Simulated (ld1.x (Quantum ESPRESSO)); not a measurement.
# Ni (Z = 28): RRKJ pseudisation with PBE, scalar-relativistic reference atom.

- Element: nickel
- Generator: ld1.x (Quantum ESPRESSO) 7.5
- Type: norm-conserving RRKJ (Kleinman–Bylander form)
- Functional: PBE
- Relativity: scalar-relativistic
- Frozen core: [Ar]
- Valence charge: 10
- Reference configuration: 3d8 4s1.75 4p0.25
- Partial waves: 4s (bound): rc 1.75 bohr; 3d (bound): rc 1.65 bohr; 4f channel at -0.1 Ry: rc 2.80 bohr; 4p (bound): rc 3.00 bohr
- Local potential: the p channel
- Core correction: a·sin(br)/r model core, default radius (core density twice the valence density)

All-electron outer shells of the reference configuration (PBE, scalar-relativistic, ld1.x):

```tsv
shell	level (eV)	outermost node (bohr)	outermost maximum (bohr)
3s	-111.60	0.30	0.64
3p	-71.93	0.27	0.65
3d	-9.40	–	0.63
4s	-5.99	0.92	2.21
4p	-1.49	1.00	3.14
```

Problem. Does the generator finish with these settings?

Solution. No. ld1.x (Quantum ESPRESSO) 7.5 stopped with "compute_chi: n is too large": the Bessel-function wave could not be built (negative determinant in compute_phi), and the routine for χ then failed on it.

The calculation behind this lasted 0.13 s of wall time on one thread (processor not recorded).
